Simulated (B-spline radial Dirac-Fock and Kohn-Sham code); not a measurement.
Photoemission from Rn⁶⁺ at 9010 eV, detector at θ = 45°, φ = 0°

System: radon as Rn⁶⁺, configuration [Xe] 4f14 5d10 6s2. Calculated with a radial atomic solver, using Dirac-Hartree-Slater photoionisation with a Latter tail; cross sections with all multipoles, angular parameters from the dipole term and its interference with E2. Thresholds are orbital energies of the model. For linearly polarised light dσ/dΩ = σ/(4π) [1 + β P₂(cos θ) + (δ + γ cos²θ) sin θ cos φ], with θ from the polarisation vector and φ the angle between the beam and the projection of the electron momentum on the plane normal to the polarisation. The dipole factor is 1 + βP₂ and the non-dipole term is the rest of the bracket. Open shells are filled statistically over j.

```
subshell  threshold (eV)  σ (kb)     β      γ       δ  dipole factor  non-dipole term  dσ/dΩ (kb/sr)
      3s          4523.0    5.69  1.88   0.17  -0.005          1.470           +0.057          0.692
   3p1/2          4223.2    8.11  1.59   0.04  -0.001          1.397           +0.014          0.910
   3p3/2          3592.5    14.9  1.69   0.08   0.025          1.422           +0.046           1.74
   3d3/2          3096.2    10.5  1.31   0.92   0.139          1.327           +0.425           1.47
   3d5/2          2963.4    13.6  1.21   1.00   0.146          1.302           +0.457           1.90
      4s          1147.4    1.69  1.89  -0.12  -0.005          1.473           -0.045          0.192
   4p1/2          1013.3    2.09  1.65   0.23  -0.005          1.413           +0.076          0.247
   4p3/2           853.7    3.64  1.76   0.31   0.022          1.440           +0.124          0.453
   4d3/2           633.8    2.18  1.34   1.15   0.117          1.336           +0.489          0.317
   4d5/2           603.7    2.81  1.19   1.18   0.133          1.299           +0.510          0.404
   4f5/2           315.1   0.335  0.81   1.52   0.365          1.203           +0.795         0.0533
   4f7/2           307.7   0.405  0.78   1.51   0.379          1.194           +0.800         0.0643
      5s           285.2   0.411  1.89  -0.15  -0.005          1.473           -0.055         0.0464
   5p1/2           235.7   0.455  1.66   0.28  -0.006          1.415           +0.094         0.0546
   5p3/2           201.3   0.771  1.77   0.36   0.021          1.442           +0.142         0.0973
   5d3/2           128.7   0.356  1.34   1.19   0.113          1.336           +0.500         0.0520
   5d5/2           123.7   0.454  1.19   1.20   0.131          1.297           +0.518         0.0656
      6s           91.38  0.0871  1.89  -0.15  -0.005          1.473           -0.057        0.00982
```
